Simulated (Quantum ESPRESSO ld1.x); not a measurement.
Results of a calculation; reference values are marked as such.
All-electron atom: the palladium ion Pd+ in [Kr] 4d9. Code: ld1.x of Quantum ESPRESSO 7.5. Model: Dirac Kohn-Sham, PW91, spin-unpolarised, spherical densities, point nucleus; open shells fill j = l - 1/2 first.

Normalised radial functions P(r) = r R(r) (large component), r in bohr:

r           3p3/2    4s1/2    4p1/2
0.002136   0.0053   0.0851   0.0046
0.002448   0.0069   0.0952   0.0056
0.002804   0.0089   0.1063   0.0068
0.003213   0.0115   0.1184   0.0083
0.003651   0.0147   0.1307   0.0101
0.004183   0.0190   0.1446   0.0124
0.004793   0.0245   0.1593   0.0153
0.005491   0.0315   0.1747   0.0190
0.006291   0.0405   0.1904   0.0235
0.007207   0.0518   0.2062   0.0290
0.008192   0.0652   0.2206   0.0355
0.009385   0.0829   0.2348   0.0438
0.01075    0.1050   0.2471   0.0541
0.01232    0.1324   0.2565   0.0666
0.01411    0.1660   0.2616   0.0818
0.01617    0.2069   0.2611   0.0999
0.01838    0.2530   0.2541   0.1200
0.02105    0.3108   0.2380   0.1449
0.02412    0.3782   0.2113   0.1734
0.02764    0.4553   0.1726   0.2055
0.03166    0.5412   0.1209   0.2406
0.03599    0.6284   0.0601   0.2754
0.04123    0.7242  -0.0165   0.3125
0.04723    0.8180  -0.1027   0.3473
0.05412    0.9017  -0.1940   0.3760
0.062      0.9649  -0.2830   0.3942
0.07103    0.9947  -0.3605   0.3961
0.08073    0.9797  -0.4124   0.3779
0.09249    0.9041  -0.4336   0.3319
0.106      0.7556  -0.4086   0.2545
0.1214     0.5273  -0.3296   0.1442
0.1391     0.2211  -0.1952   0.0043
0.1594    -0.1497  -0.0135  -0.1559
0.1811    -0.5342   0.1837  -0.3113
0.2075    -0.9448   0.3924  -0.4608
0.2377    -1.3131   0.5635  -0.5690
0.2724    -1.5935   0.6574  -0.6106
0.312     -1.7496   0.6417  -0.5652
0.3546    -1.7663   0.5124  -0.4350
0.4063    -1.6504   0.2596  -0.2096
0.4655    -1.4242  -0.0806   0.0829
0.5333    -1.1324  -0.4551   0.4046
0.611     -0.8259  -0.8004   0.7089
0.7       -0.5495  -1.0583   0.9511
0.7956    -0.3419  -1.1852   1.0909
0.9115    -0.1856  -1.1856   1.1302
1.044     -0.0892  -1.0663   1.0635
1.196     -0.0375  -0.8698   0.9175
1.371     -0.0136  -0.6457   0.7292
1.57      -0.0042  -0.4362   0.5347
1.785     -0.0011  -0.2760   0.3705
2.045     -0.0002  -0.1535   0.2309
2.343     0.0000  -0.0763   0.1311
2.684     0.0000  -0.0335   0.0672
3.075     0.0000  -0.0128   0.0307
3.523     0.0000  -0.0042   0.0123
4.004     0.0000  -0.0012   0.0046
4.588      0.0000  -0.0003   0.0014
5.256      0.0000  -0.0001   0.0003

3p3/2: eigenvalue -518.51 eV, 1 radial node at r = 0.151 bohr, <r> = 0.382 bohr, 90 % of the charge inside 0.575 bohr. 4s1/2: eigenvalue -96.684 eV, 3 radial nodes at r = 0.0401, 0.161, 0.452 bohr, <r> = 0.945 bohr, 90 % of the charge inside 1.37 bohr. 4p1/2: eigenvalue -65.565 eV, 2 radial nodes at r = 0.140, 0.449 bohr, <r> = 1.02 bohr, 90 % of the charge inside 1.51 bohr.

Time and hardware: the calculation behind this took 1.4 s on one thread (processor not recorded).
